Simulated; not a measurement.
Two structures of CH7NOSi, closed shell, reached by relaxing down either side of one saddle point (PBE0-D4/def2-TZVP). Energies are electronic, without zero-point energy. Computed with an electronic-structure code (basis: def2-TZVPP and def2-QZVPP); correlated methods freeze the cores. Extrapolation: Hartree–Fock as exp(−7.88 √X), correlation as X^−2.97. First:

Si1  (-0.119, 0.412, -0.222)
N2  (1.375, -0.109, -0.871)
O3  (-0.001, 1.535, 0.987)
H4  (0.507, 2.324, 0.795)
H5  (-0.833, 0.999, -1.391)
C6  (-1.045, -0.989, 0.564)
H7  (1.752, 0.281, -1.717)
H8  (2.067, -0.609, -0.341)
H9  (-1.976, -0.638, 1.011)
H10  (-0.447, -1.446, 1.358)
H11  (-1.279, -1.761, -0.173)
(Å)

Second:

Si1  (-0.505, 0.740, 0.088)
N2  (1.356, 0.379, -0.480)
O3  (-0.307, 1.812, 1.168)
H4  (1.751, 1.298, -0.661)
H5  (-1.009, 1.082, -1.285)
C6  (-1.058, -1.004, 0.469)
H7  (1.502, -0.217, -1.289)
H8  (1.854, -0.007, 0.318)
H9  (-2.124, -0.992, 0.714)
H10  (-0.533, -1.410, 1.338)
H11  (-0.926, -1.681, -0.381)
(Å)

Task: Which bonds change from the first to the second?

Result: CH₇NOSi ([CH3][SiH]([NH2])[OH]) → CH₄OSi ([CH3][SiH][O]) + NH₃ (still joined by a long Si–N bond); bonds formed: N2–H4; bonds broken: O3–H4; bonds weakened to dative contacts: Si1–N2.

Task: Give the saddle point's structure and its height above each. (To be estimated.)

Result: By the calculation: 1.813 eV above the first and 0.463 eV above the second (CCSD(T) at an estimated basis limit (MP2 extrapolated from triple and quadruple zeta, plus CCSD(T) − MP2 in triple zeta)).
Si1  (-0.419, 0.569, -0.147)
N2  (1.403, 0.354, -0.538)
O3  (0.033, 1.774, 0.773)
H4  (1.232, 1.271, 0.228)
H5  (-1.085, 0.841, -1.453)
C6  (-1.092, -1.005, 0.576)
H7  (1.750, 0.612, -1.454)
H8  (1.917, -0.441, -0.180)
H9  (-2.116, -0.837, 0.922)
H10  (-0.504, -1.329, 1.437)
H11  (-1.119, -1.809, -0.164)
(Å)

The T1 diagnostic stays at or below 0.015.

Labels in which every atom is bracketed show which atoms are joined, not bond orders.

For scale, one of the runs: CCSD(T)/def2-TZVPP, 233 basis functions, launched by `dft run in.yaml --threads 4 --pin off --events-out ev --progress --plain --max-ram 9574MiB`. Time: 79 s of wall clock on 4 CPU threads of an Arm Neoverse V1; the host was shared. Peak host memory: 4.2 GiB.
